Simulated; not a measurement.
Cartesian coordinates in Å:
```
C 0.8800 1.8598 -1.3704
N 0.3161 0.7465 -1.5244
Si 0.7071 -0.6508 -0.5421
N -0.6149 -1.2488 0.3529
C -1.1998 -0.5485 1.4766
H 0.6050 2.7178 -1.9963
H 1.6676 2.0549 -0.6221
H 1.7794 -0.2636 0.4255
H 1.1431 -1.7160 -1.4764
H -1.2526 -1.8775 -0.1088
H -0.4226 0.0188 1.9957
H -1.9873 0.1591 1.1888
H -1.6209 -1.2518 2.2008
```

Charge 0, multiplicity 1.

Task: List the B3LYP/def2-TZVPP orbital energies in eV (the Gaussian-basis code of the program). (Estimate.)

Result: The calculation gave: Occupied: -1799.02, -389.08, -389.05, -278.29, -277.50, -143.48, -98.81, -98.80, -98.79, -24.52, -23.92, -18.30, -16.80, -14.70, -13.28, -12.63, -11.86, -11.72, -10.88, -10.02, -9.53, -8.88, -6.96, -6.58. Lowest empty: -1.04, 0.67, 1.19, 1.68, 1.89, 2.02, 2.45, 2.73.

B3LYP here is the variant with VWN-RPA as its local correlation; programs differ in this.
